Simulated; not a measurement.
Two structures of CH$_{8}$AsBO$_{2}$, closed shell, reached by relaxing down either side of one saddle point (PBE0-D4/def2-TZVP). Energies are electronic, without zero-point energy. Computed with an electronic-structure code (basis: def2-TZVPP and def2-QZVPP); correlated methods freeze the cores. Filled d shells of the heavier atoms are correlated. The def2 sets are not built for correlating such inner shells, so the correlated values are less sure here. Extrapolation: Hartree–Fock as exp(−7.88 √X), correlation as X^−2.97. First:

```xyz
13
angstrom
B -1.0103 -0.7625 -0.2753
C -0.2445 -1.1810 1.0302
O -1.4522 -1.6607 -1.2120
O -1.2556 0.5556 -0.5216
H 1.9013 0.9537 -0.4221
As 1.4669 2.3814 -0.7149
H -0.0403 -0.3265 1.6760
H -0.8119 -1.9170 1.6087
H 0.7142 -1.6499 0.7845
H -1.2540 -2.5718 -0.9907
H -1.7155 0.6869 -1.3563
H 2.8203 2.9367 -0.2824
H 0.8818 2.5549 0.6758
```

Second:

B1  (-0.425, 0.252, -1.432)
C2  (0.316, -0.923, 1.855)
O3  (0.008, -0.920, -1.955)
O4  (-1.725, 0.351, -1.032)
H5  (0.688, 0.080, 2.064)
As6  (0.905, 1.820, -1.425)
H7  (0.451, -1.552, 2.734)
H8  (-0.743, -0.872, 1.602)
H9  (0.869, -1.345, 1.016)
H10  (-0.685, -1.590, -1.969)
H11  (-1.953, 1.196, -0.641)
H12  (1.959, 1.048, -0.654)
H13  (0.333, 2.455, -0.163)
(Å)

Which bonds change from the first to the second?

CH₅BO₂ ([CH3][B]([OH])[OH]) + AsH₃ → BAsH₄O₂ ([OH][B]([OH])[AsH2]) + CH₄; bonds formed: B1–As6, C2–H5; bonds broken: B1–C2, H5–As6.

Give the saddle point's structure and its height above each. (To be estimated.)

By the calculation: 2.402 eV above the first and 2.466 eV above the second (CCSD(T) at an estimated basis limit (MP2 extrapolated from triple and quadruple zeta, plus CCSD(T) − MP2 in triple zeta)).
```
13
angstrom
B -0.4285 -0.0964 -0.4170
C 0.0810 -0.8374 1.1216
O -0.0849 -0.9133 -1.5067
O -1.7316 0.3563 -0.1652
H 0.5422 0.2963 0.3836
As 0.8836 1.7335 -0.8608
H -0.0349 -0.2616 2.0397
H -0.7413 -1.5571 1.0693
H 1.0327 -1.3652 1.0939
H -0.6645 -1.6767 -1.5701
H -2.1155 0.7692 -0.9420
H 2.2846 1.1492 -0.7518
H 0.9770 2.4034 0.5053
```

T1 diagnostic: at most 0.012.

Labels in which every atom is bracketed show which atoms are joined, not bond orders.

For scale, one of the runs: CCSD(T)/def2-TZVPP, 284 basis functions, launched by `dft run in.yaml --threads 8 --pin off --events-out ev --progress --plain --max-ram 19148MiB`. The run took 4.9 min on 8 CPU threads of an Arm Neoverse V1 (shared host), with 8.7 GiB of host memory at its peak.
